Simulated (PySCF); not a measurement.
## Predicted spectroscopic data

A single conformation, relativity neglected, in vacuum, equivalent nuclei averaged. Geometry: PBE0-D3(BJ)/def2-SVP; shieldings: GIAO PBE0/pcSseg-1; J couplings at B3LYP/pcJ-1 (spin–dipole term left out of most H,H and C,H couplings); PySCF 2.14.

Shifts are taken against calculated references (same method and geometry level): $^{1}$H, $^{13}$C vs TMS. Multiplet labels drop J under 1 Hz and among equivalent protons, and merge close values. Unscaled 3J(H,H) run several per cent high. Splittings of carbon signals by F and P are missing where no couplings were computed. Where no couplings were computed, multiplicities follow the n + 1 count of equivalent neighbours, and m marks all less simple cases (inequivalent or close neighbours, rings, F or P nearby). One-bond C–F couplings are unscaled and too large by tens of Hz. Shifts are as computed. Against solution values, carbons near 30 ppm lie about +2 ppm off and those near 130 ppm about +5 ppm; carbons on S a further +3 ppm. Of 1211 compounds with measured shifts, 218 miss one by over three times the rms of a fit or turn the order of signals round; such compounds aren't used in these exercises.

Compound 1 (C2H9F3SSi3). $^{1}$H NMR (500 MHz, computed): δ 4.24 (s, 9H). $^{13}$C{$^{1}$H} NMR (computed): δ 139.9 (C), -5.0 (C). Structure: `FC(F)(F)SC([SiH3])([SiH3])[SiH3]`.

Compound 2 (C6H7NO2S). $^{1}$H NMR (500 MHz, computed): δ 8.72 (d, 1H), 8.32 (d, 1H), 8.02 (m, 1H), 7.41 (m, 1H), 3.09 (s, 3H). $^{13}$C{$^{1}$H} NMR (computed): δ 167.1 (C), 154.4 (CH), 143.8 (CH), 131.5 (CH), 126.2 (CH), 41.8 (CH3). Structure: SMILES O=S(C)(=O)C1=CC=CC=N1.

Compound 3 (C4H5F). $^{1}$H NMR (500 MHz, computed): δ 4.84 (d of quint, J = 10.0, 1.3 Hz, 1H), 2.73 (m, 2H), 2.04 (m, 2H). $^{13}$C{$^{1}$H} NMR (computed): δ 159.8 (C, d, J = 417.9 Hz), 109.1 (CH, d, J = 7.9 Hz), 34.8 (CH2, d, J = 17.0 Hz), 20.1 (CH2, d, J = 22.9 Hz). Structure: `FC1=CCC1`.

Wall-clock times: B3LYP/pcJ-1 indirect spin-spin coupling (10 atoms), 12 s; PBE0/pcSseg-1 NMR shielding (3 runs, 10 to 18 atoms), 5.3 to 86 s each. They ran on one thread of Arm Neoverse N1 (where recorded). This isn't a like-for-like benchmark. Some hosts were shared with other jobs.
